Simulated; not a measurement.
Reactions of `C=C(S)C[SeH]`.

Gas-phase electronic energies from the program, PBE0-D4/def2-TZVP geometries. CCSD(T)/CBS adds triple-zeta CCSD(T) − MP2 to the extrapolated MP2 energy (def2 sets, frozen cores). This one scheme is used for every species, atoms too. DFT in def2-TZVPP. B3LYP here is the variant with VWN-RPA as its local correlation; programs differ in this. Open shells (•) are unrestricted, without spin–orbit coupling. Spin–orbit coupling would lower the free atoms: a little for C, S; clearly for Se. Elements past krypton have def2 core potentials. For Ga, I, Se outer-core shells are correlated without core-valence functions, so the limit isn't a true one: a few kJ/mol of doubt a bond, and 10 to 20 or more in all where bonds break to atoms. Scalar relativity is left out up to krypton. Each species was taken in one conformer, which may not be the lowest. Close contacts that the SMILES don't draw, and that count in the energies: Ga···S 2.69 Å in `C=C(S)[CH2][GaH2]`.

```csv
reaction,CCSD(T)/CBS(def2) (eV)
`C=C(S)C[SeH]` → 3 C• + 6 H• + S• + Se•,?
`C=C(S)C[SeH]` + CH₃SH → `CSC[SeH]` + `C=CS`,0.17
`C=C(S)C[SeH]` + HI → `C=C(S)I` + `C[SeH]`,0.24
`C=C(S)C[SeH]` + H₂O → `C=C(O)S` + `C[SeH]`,0.43
`C=C(S)C[SeH]` → `C[Se]CC=S`,?
`C=C(S)C[SeH]` + H–F → `C=C(S)CF` + H₂Se,0.51
`C=C(S)C[SeH]` + `[GaH3]` → `C=C(S)[CH2][GaH2]` + H₂Se,?
`C=C(S)C[SeH]` + H₂O → `OC[SeH]` + `C=CS`,0.72
`C=C(S)C[SeH]` → `C/C(S)=C\[SeH]`,-0.01
```

Question: Fill in the missing values. (Estimate.)

Answer: The calculation gave: `C=C(S)C[SeH]` → 3 C• + 6 H• + S• + Se•: +41.70 eV; `C=C(S)C[SeH]` → `C[Se]CC=S`: -0.08 eV; `C=C(S)C[SeH]` + `[GaH3]` → `C=C(S)[CH2][GaH2]` + H₂Se: -0.56 eV.

Largest T1 diagnostic: 0.013, for `C[Se]CC=S`.

Wall-clock times of runs on species here (2 to 12 atoms): PBE0-D4/def2-TZVPP single point (17 runs), 0.15 to 8.5 s each; PBE0-D4/def2-TZVP vibrational analysis (11 runs), 0.8 s to 1.9 min each; PBE0-D4/def2-TZVP relaxation (17 runs), 0.76 to 95 s each; CCSD(T)/def2-TZVPP single point (17 runs), 0.25 s to 10 min each. They ran on 2 to 4 threads of various AMD EPYC, Arm Neoverse and Intel Xeon processors (where recorded). Some hosts were shared, and the program was a development build.
